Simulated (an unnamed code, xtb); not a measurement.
One start relaxed at several levels (xtb for GFN2-xTB, else the unnamed code in def2-TZVP; correlated levels with the program's default frozen cores; the unnamed code runs restricted): C2H7NSi, drawn as C[C@H]1N[SiH2]1.

```xyz
11

C      0.0870    -0.7853     1.1318
N     -1.1199     0.3342    -0.7496
Si     0.5760     1.0100    -1.0262
C     -0.0687    -0.5735    -0.3772
H     -0.7218    -1.4540     1.4929
H      0.0455     0.1682     1.7021
H      1.0645    -1.2717     1.3308
H     -1.5002     0.8351     0.0858
H      0.8281     1.0916    -2.4724
H      0.8182     2.1017    -0.0705
H     -0.0088    -1.4561    -1.0472
```
Charge 0, spin multiplicity 1.

MP2 started from a stationary point reached with PBE/def2-TZVP. Bonds are judged by distance (1.2 times the sum of covalent radii, 1.32 for bridging hydrogen, 1.5 where pieces are held stiffly; atoms across a flat four-ring of two O, N, S or halogen bridges, and doubly bridged s-block atoms, are not joined).

```
level     first stationary point  lowering from it (kcal/mol)  final structure  point group  C–C bonds (Å)  C–N bonds (Å)  C–Si bonds (Å)  lowest mode (cm⁻¹)  rough cost (core-s, shared machine)
--------  ----------------------  ---------------------------  ---------------  -----------  -------------  -------------  --------------  ------------------  -----------------------------------
GFN2-xTB                 minimum                          0.0       same bonds           C1          1.506          1.482           1.872                 177                                    -
PBE                      minimum                          0.0       same bonds           C1          1.513          1.508           1.854                 219                                  200
PBE0                     minimum                          0.0       same bonds           C1          1.505          1.493           1.838                 228                                  400
MP2                      minimum                          0.0       same bonds           C1            [?]            [?]             [?]                 [?]       900 (from a pre-relaxed start)
```

Estimate the withheld MP2 entries.


- MP2, C–C bonds (Å): 1.510
- MP2, C–N bonds (Å): 1.512
- MP2, C–Si bonds (Å): 1.839
- MP2, lowest mode (cm⁻¹): 233

GFN2-xTB: Another start of this set ends 2.46 kcal/mol lower at this level (C=C[SiH2]N; C1).
PBE: Another start of this set ends 22.0 kcal/mol lower at this level (C=C[SiH2]N; C1).
PBE0: Another start of this set ends 23.0 kcal/mol lower at this level (C=C[SiH2]N; C1).
MP2: Another start of this set ends 25.7 kcal/mol lower at this level (C=C[SiH2]N; C1).
